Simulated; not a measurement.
Correlation energies from several functionals, in hartree. Species: Br33+ [He]; Po4+ [Hg]. All-electron calculation, non-relativistic Kohn-Sham, PBE, spin-polarised, spherical densities, point nucleus. Program: a radial shooting solver on a logarithmic mesh with Libxc functionals. Every spin shell is full or empty, so the densities are truly spherical. Functionals are evaluated on that one density, not self-consistently.

functional	Br33+	Po4+
PW92	-0.27559	-8.5828
VWN5	-0.27634	-8.6174
PZ	-0.27686	-8.5912
Chachiyo	-0.27441	-8.4932
PBE	-0.048214	-5.0423
PBEsol	-0.063031	-5.6392
P86	-0.20628	-5.6637
PW91	-0.072663	-5.4138
SCAN	-0.045527	-5.0656
Tao-Mo	-0.033578	-4.9347

Of two timed runs behind this, the shorter took 0.09 s of wall time and the longer 0.41 s, on one thread (processor not recorded).
